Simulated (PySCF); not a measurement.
Species: Rh(C5H4OH)(CO)2, C7H5O3Rh (singlet state).
Geometry (PBE0-D3(BJ)/def2-SVP, Å), atoms numbered from 1 in this order:
```xyz
16
C7H5O3Rh angstrom
Rh    -0.1120   -0.2056   -0.9151
C     -0.3635    0.7988    1.1911
O     -1.1561    1.8311    1.5069
C     -0.8432   -0.5650    1.1885
C      0.2623   -1.4196    0.9555
C      1.3808   -0.5787    0.6639
C      1.0086    0.7971    0.8758
H     -0.7161    2.6553    1.2707
H     -1.8634   -0.8566    1.4304
H      0.2484   -2.5071    0.9468
H      2.3894   -0.9233    0.4397
H      1.6637    1.6637    0.8083
C      0.8456   -0.5189   -2.4657
O      1.4514   -0.7121   -3.4197
C     -1.6384    0.1550   -1.9028
O     -2.5917    0.3520   -2.5079
```

The calculation used PySCF, PBE0-D3(BJ)/def2-SVP geometry optimisation, gas phase, def2 core potentials past Kr.

Masses are those of the commonest isotopes; rigid-rotor values at the optimised geometry. The values belong to one conformer.

Question: Give the principal moments of inertia and the rotational constants in GHz.

Answer: Ia = 373.65, Ib = 597.51, Ic = 800.26 u·Å²; 505379 MHz·u·Å²/I gives 1353, 845.8 and 631.5 MHz, that is A = 1.3525, B = 0.8458, C = 0.6315 GHz.

Question: What kind of rotor is it?

Answer: An asymmetric top; Ray's κ = -0.406.

Question: What does the inertial defect say?

Answer: Not planar: Δ = Ic − Ia − Ib = -170.91 u·Å². For a rigid frame Δ = −2 Σ m c², so Σ m c² = 85.45 u·Å² lies off the ab plane: 16.22 from hydrogen and 69.23 from heavier atoms. The atom farthest from that plane is 2.33 Å away.

Question: Give the other two planar moments, Paa and Pbb, and the rms extents of the mass along the axes.

Answer: Paa = Σ m a² = (Ib + Ic − Ia)/2 = 512.06 and Pbb = Σ m b² = (Ia + Ic − Ib)/2 = 288.20 u·Å². With the mass M = 239.93 u, the rms extents √(P/M) along a, b and c are 1.46, 1.10, 0.60 Å.

Question: Where do the levels up to J = 3 lie, in K?

Answer: Above 0(0,0), as E/k:
J = 1: 1(0,1) 0.071, 1(1,1) 0.095, 1(1,0) 0.106
J = 2: 2(0,2) 0.210, 2(1,2) 0.227, 2(1,1) 0.258, 2(2,1) 0.331, 2(2,0) 0.333
J = 3: 3(0,3) 0.413, 3(1,3) 0.423, 3(1,2) 0.484, 3(2,2) 0.543, 3(2,1) 0.555, 3(3,1) 0.692, 3(3,0) 0.692
Those of J = 1 are B + C, A + C and A + B.

Question: Predict some low-J microwave lines.

Answer: The dipole components are |μa| = 2.58 D, |μb| = 1.19 D, |μc| = 1.05 D. Intensities carry the squares of the components, which stand as 1.00 : 0.21 : 0.17 (a : b : c). Some of the stronger lines:

```json
{"type": "a", "branch": "Q", "J(Ka,Kc)": "2(1,1) ← 2(1,2)", "MHz": "643", "lower level (cm⁻¹)": "0.158"}
{"type": "a", "branch": "Q", "J(Ka,Kc)": "4(2,2) ← 4(2,3)", "MHz": "667", "lower level (cm⁻¹)": "0.573"}
{"type": "c", "branch": "Q", "J(Ka,Kc)": "4(2,3) ← 4(1,3)", "MHz": "907", "lower level (cm⁻¹)": "0.543"}
{"type": "b", "branch": "R", "J(Ka,Kc)": "3(1,2) ← 2(2,1)", "MHz": "3193", "lower level (cm⁻¹)": "0.230"}
{"type": "b", "branch": "R", "J(Ka,Kc)": "2(1,2) ← 1(0,1)", "MHz": "3247", "lower level (cm⁻¹)": "0.049"}
{"type": "b", "branch": "R", "J(Ka,Kc)": "2(2,0) ← 1(1,1)", "MHz": "4958", "lower level (cm⁻¹)": "0.066"}
{"type": "b", "branch": "R", "J(Ka,Kc)": "4(1,3) ← 3(2,2)", "MHz": "4959", "lower level (cm⁻¹)": "0.378"}
{"type": "a", "branch": "R", "J(Ka,Kc)": "4(1,4) ← 3(1,3)", "MHz": "5393", "lower level (cm⁻¹)": "0.294"}
{"type": "b", "branch": "R", "J(Ka,Kc)": "4(2,3) ← 3(1,2)", "MHz": "7105", "lower level (cm⁻¹)": "0.336"}
{"type": "c", "branch": "R", "J(Ka,Kc)": "4(4,0) ← 3(3,0)", "MHz": "10211", "lower level (cm⁻¹)": "0.481"}
```

Question: Estimate the classical rotational partition function at 25 K, 50 K and 298.15 K.

Answer: Point group C1, symmetry number σ = 1; q = (√π/σ)·√((kT/h)³/(ABC)), k/h = 20836.6 MHz/K: 24800 at 25 K, 70100 at 50 K, 1020000 at 298.15 K.

Whether it is a minimum is left open (no frequencies). Constants of a rigid frame at the computed geometry: no zero-point averaging, no centrifugal distortion.

Run time: the PBE0-D3(BJ)/def2-SVP geometry optimisation behind this (16 atoms in its input) needed 5 min (wall time) on one thread of AMD EPYC 9R14, with a peak memory of 0.94 GiB. The host was shared, so the time is rough.
